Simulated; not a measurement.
CH7BClNSi can be A, `BC[SiH](N)Cl`, or B, `CB(N)[SiH2]Cl`.

Isolated molecules relaxed with PBE0-D4/def2-TZVP; ΔE leaves out vibrations. CBS: MP2 limit from def2 TZ/QZ plus the TZ coupled-cluster correction, frozen cores. DFT in def2-TZVPP. B3LYP here is the variant with VWN-RPA as its local correlation; programs differ in this. Each species was taken in one conformer, which may not be the lowest.

(1) Which isomer does CCSD(T)/CBS put lower? Give the gap. (An estimate is asked.)

(2) Give E(B) − E(A) in kcal/mol with HF/def2-TZVPP, PBE-D4, B2PLYP, ωB97M-V, PBE0-D4, r2SCAN-D4, B3LYP. (Estimate.)

Largest T1 diagnostic: 0.011.

Results:

(1) Computed: B, by 10.4 kcal/mol.

(2) Computed: HF/def2-TZVPP -8.2, PBE-D4 -15.0, B2PLYP -11.3, ωB97M-V -9.9, PBE0-D4 -13.2, r2SCAN-D4 -11.7, B3LYP -12.9. None reverses the order clearly.

The D4 term adds +0.8 kcal/mol with B3LYP and +0.4 kcal/mol with PBE0; it sums over pairs of atoms, weighted by their polarisabilities, and B3LYP, whose exchange is more repulsive, gets the larger term. In def2-TZVPP, CCSD(T) changes the Hartree–Fock value by −2.8 kcal/mol (the triples alone add −0.4 kcal/mol) and MP2 changes it by −0.7 kcal/mol.

Wall times of runs on species here (12 atoms): PBE-D4/def2-TZVPP single point (2 runs), 2.6 to 2.7 s each; r2SCAN-D4/def2-TZVPP single point (2 runs), 4.7 to 4.8 s each; wB97M-V/def2-TZVPP single point (2 runs), 11 to 12 s each; CCSD(T)/def2-TZVPP single point (2 runs), 2.6 to 2.8 min each. They ran on 4 threads of Arm Neoverse V2. The hosts were shared, and the program was a development build.
